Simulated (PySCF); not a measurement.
Basis-set dependence of population analyses: `C[SiH]1C=CC=C1`

Compound: C₅H₈Si.
Geometry (PBE0-D3(BJ)/def2-SVP, Å), atoms numbered from 1 in this order:
```xyz
14
C5H8Si angstrom
C      2.1903   -0.0666    0.5336
Si     0.3934   -0.0875    1.0788
C     -0.6384    1.3567    0.4674
C     -1.6284    0.8392   -0.2907
C     -1.6565   -0.6336   -0.4466
C     -0.6875   -1.3329    0.1811
H      2.2585    0.0659   -0.5564
H      2.6875   -1.0117    0.8019
H      2.7390    0.7554    1.0188
H      0.3211   -0.2467    2.5670
H     -0.5363    2.4308    0.6364
H     -2.3936    1.4484   -0.7856
H     -2.4437   -1.0970   -1.0527
H     -0.6283   -2.4221    0.1258
```

PBE0 throughout (PySCF), one geometry, spherical d and f functions. Isolated species at its PBE0-D3(BJ)/def2-SVP geometry, gas phase. Atoms taken as equivalent share a column and are averaged. The first 7 of 8 kinds of atom are listed.

Mulliken charges (e):

| basis | functions | C1 | Si2 | C3/C6 | C4/C5 | H7/H8/H9 | H10 | H11/H14 |
| --- | --- | --- | --- | --- | --- | --- | --- | --- |
| STO-3G | 42 | -0.397 | +0.701 | -0.259 | -0.099 | +0.078 | -0.115 | +0.072 |
| 6-31G | 74 | -0.812 | +0.887 | -0.505 | -0.107 | +0.197 | -0.114 | +0.168 |
| pcSseg-0 | 74 | -1.179 | +1.408 | -0.790 | -0.178 | +0.263 | -0.046 | +0.245 |
| 6-31G* | 104 | -0.765 | +0.613 | -0.375 | -0.154 | +0.200 | -0.078 | +0.176 |
| cc-pVDZ | 128 | -0.275 | +0.461 | -0.174 | -0.017 | +0.068 | -0.062 | +0.018 |
| def2-SVP | 128 | -0.345 | +0.588 | -0.257 | -0.024 | +0.080 | -0.071 | +0.044 |
| pcSseg-1 | 149 | -0.630 | +0.890 | -0.406 | -0.123 | +0.147 | -0.078 | +0.116 |
| aug-cc-pVDZ | 214 | +0.405 | +0.686 | -0.055 | +0.839 | -0.257 | +0.272 | -0.582 |
| 6-311+G(2d,p) | 218 | -0.751 | +0.913 | -0.447 | -0.057 | +0.165 | -0.076 | +0.107 |
| def2-TZVP | 240 | -0.496 | +0.344 | -0.255 | -0.110 | +0.143 | -0.032 | +0.126 |
| cc-pVTZ | 296 | -0.394 | +0.387 | -0.256 | -0.101 | +0.108 | -0.055 | +0.110 |
| IGLO-III | 299 | -0.609 | +0.861 | -0.394 | -0.017 | +0.142 | -0.172 | +0.079 |

IAO charges (e):

```tsv
basis	functions	C1	Si2	C3/C6	C4/C5	H7/H8/H9	H10	H11/H14
STO-3G	42	-0.637	+0.876	-0.382	-0.147	+0.136	-0.104	+0.130
6-31G	74	-0.702	+0.786	-0.414	-0.139	+0.164	-0.087	+0.159
pcSseg-0	74	-0.707	+0.800	-0.417	-0.138	+0.164	-0.087	+0.158
6-31G*	104	-0.704	+0.895	-0.435	-0.130	+0.157	-0.120	+0.152
cc-pVDZ	128	-0.701	+0.890	-0.434	-0.134	+0.156	-0.118	+0.154
def2-SVP	128	-0.695	+0.901	-0.433	-0.130	+0.153	-0.124	+0.151
pcSseg-1	149	-0.708	+0.914	-0.444	-0.134	+0.157	-0.121	+0.156
aug-cc-pVDZ	214	-0.714	+0.895	-0.442	-0.138	+0.160	-0.117	+0.159
6-311+G(2d,p)	218	-0.725	+0.926	-0.449	-0.137	+0.161	-0.125	+0.159
def2-TZVP	240	-0.728	+0.936	-0.452	-0.136	+0.161	-0.128	+0.158
cc-pVTZ	296	-0.726	+0.923	-0.448	-0.136	+0.162	-0.124	+0.158
IGLO-III	299	-0.729	+0.935	-0.452	-0.137	+0.162	-0.127	+0.159
```

Hirshfeld charges (e):

```json
{"basis": "STO-3G", "functions": "42", "C1": "-0.119", "Si2": "+0.410", "C3/C6": "-0.130", "C4/C5": "-0.042", "H7/H8/H9": "+0.015", "H10": "-0.078", "H11/H14": "+0.022"}
{"basis": "6-31G", "functions": "74", "C1": "-0.189", "Si2": "+0.321", "C3/C6": "-0.152", "C4/C5": "-0.040", "H7/H8/H9": "+0.045", "H10": "-0.076", "H11/H14": "+0.049"}
{"basis": "pcSseg-0", "functions": "74", "C1": "-0.191", "Si2": "+0.355", "C3/C6": "-0.149", "C4/C5": "-0.041", "H7/H8/H9": "+0.041", "H10": "-0.076", "H11/H14": "+0.041"}
{"basis": "6-31G*", "functions": "104", "C1": "-0.190", "Si2": "+0.309", "C3/C6": "-0.148", "C4/C5": "-0.037", "H7/H8/H9": "+0.047", "H10": "-0.080", "H11/H14": "+0.048"}
{"basis": "cc-pVDZ", "functions": "128", "C1": "-0.200", "Si2": "+0.341", "C3/C6": "-0.146", "C4/C5": "-0.040", "H7/H8/H9": "+0.045", "H10": "-0.083", "H11/H14": "+0.044"}
{"basis": "def2-SVP", "functions": "128", "C1": "-0.203", "Si2": "+0.348", "C3/C6": "-0.148", "C4/C5": "-0.040", "H7/H8/H9": "+0.045", "H10": "-0.084", "H11/H14": "+0.044"}
{"basis": "pcSseg-1", "functions": "149", "C1": "-0.208", "Si2": "+0.355", "C3/C6": "-0.149", "C4/C5": "-0.043", "H7/H8/H9": "+0.045", "H10": "-0.081", "H11/H14": "+0.044"}
{"basis": "aug-cc-pVDZ", "functions": "214", "C1": "-0.215", "Si2": "+0.357", "C3/C6": "-0.154", "C4/C5": "-0.049", "H7/H8/H9": "+0.048", "H10": "-0.078", "H11/H14": "+0.048"}
{"basis": "6-311+G(2d,p)", "functions": "218", "C1": "-0.206", "Si2": "+0.351", "C3/C6": "-0.152", "C4/C5": "-0.048", "H7/H8/H9": "+0.046", "H10": "-0.079", "H11/H14": "+0.047"}
{"basis": "def2-TZVP", "functions": "240", "C1": "-0.210", "Si2": "+0.347", "C3/C6": "-0.151", "C4/C5": "-0.045", "H7/H8/H9": "+0.047", "H10": "-0.080", "H11/H14": "+0.047"}
{"basis": "cc-pVTZ", "functions": "296", "C1": "-0.210", "Si2": "+0.347", "C3/C6": "-0.150", "C4/C5": "-0.044", "H7/H8/H9": "+0.047", "H10": "-0.080", "H11/H14": "+0.046"}
{"basis": "IGLO-III", "functions": "299", "C1": "-0.212", "Si2": "+0.351", "C3/C6": "-0.150", "C4/C5": "-0.048", "H7/H8/H9": "+0.047", "H10": "-0.077", "H11/H14": "+0.046"}
```

Problem. Which scheme is steadiest as the basis changes?

Solution. Largest range over the bases for any column: Hirshfeld 0.10 e, IAO 0.15 e, Mulliken 1.58 e. Hirshfeld charges move least and Mulliken charges most, counted in e. Without the minimal STO-3G basis the ranges are Hirshfeld 0.05, IAO 0.15, Mulliken 1.58 e.

Problem. How much do the charges still move between the two largest bases, cc-pVTZ and IGLO-III?

Solution. At most, over all atoms: Mulliken 0.473 e, IAO 0.013 e, Hirshfeld 0.004 e.

Problem. What do the same runs give for the total energy, the frontier levels and the dipole moment?

Solution. 
```
        basis  energy (Eh)  HOMO (eV)  LUMO (eV)  μ (D)
       STO-3G    -478.7811      -4.36       2.07   0.75
        6-31G    -484.3527      -6.41      -1.04   0.63
     pcSseg-0    -483.6800      -6.78      -1.39   0.49
       6-31G*    -484.4256      -6.37      -1.10   0.66
      cc-pVDZ    -484.4559      -6.52      -1.25   0.65
     def2-SVP    -484.2188      -6.62      -1.34   0.62
     pcSseg-1    -484.4142      -6.69      -1.46   0.60
  aug-cc-pVDZ    -484.4669      -6.64      -1.46   0.59
6-311+G(2d,p)    -484.5113      -6.65      -1.49   0.61
    def2-TZVP    -484.5284      -6.65      -1.45   0.61
      cc-pVTZ    -484.5263      -6.63      -1.41   0.62
     IGLO-III    -484.5344      -6.65      -1.48   0.60
```

The dipole is fixed by the density alone, so its range of 0.26 D shows that the density itself changes with the basis, not only its division among atoms.

Cost: 12 timed runs behind this (inputs of 14 atoms) took 3.6 to 48 s of wall time each (median 16 s), on one thread of Arm Neoverse V1. Of these: PBE0/STO-3G NMR shielding, 3.6 s; PBE0/6-31G NMR shielding, 6.7 s; PBE0/def2-SVP NMR shielding, 12 s; PBE0/aug-cc-pVDZ NMR shielding, 28 s; PBE0/def2-TZVP NMR shielding, 34 s; PBE0/cc-pVTZ NMR shielding, 48 s. Each time covers all that its run computed. The hosts were shared with other jobs.
